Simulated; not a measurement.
Values are calculated unless marked as measured or tabulated.
Yb II, 69 electrons, occupied as [Xe] 4f14 6s1. Level of theory: Dirac Kohn-Sham, PBE, spin-unpolarised, spherical densities, point nucleus (a radial shooting solver on a logarithmic mesh with Libxc functionals).

Radial electron density D(r) = 4 pi r^2 rho(r):

```
   r/bohr * D(r) (the largest magnitude, 123, reaches the edge; | marks zero)
 0.003344 |               *
 0.004532 |                      *
 0.006192 |                              *
 0.008391 |                                     *
  0.01137 |                                          *
  0.01554 |                                          *
  0.02106 |                                       *
  0.02877 |                                      *
  0.03899 |                                             *
  0.05284 |                                                      *
  0.07218 |                                                     *
  0.09783 |                                           *
   0.1326 |                                             *
   0.1811 |                                                 *
   0.2455 |                                 *
   0.3354 |                        *
   0.4545 |                            *
    0.616 |                    *
   0.8415 |          *
     1.14 |     *
    1.558 |  *
    2.112 |*
    2.862 *
     3.91 *
    5.299 *
    7.181 *
     9.81 *
```

D(r) has 4 maxima, at r = 0.0136, 0.0605, 0.169, 0.458 bohr, and minima at 0.0263, 0.109, 0.322 bohr, inside which lie 2.02, 11.10, 29.70 electrons.

Time and hardware: the calculation behind this took 0.29 s of wall time on one thread (processor not recorded).
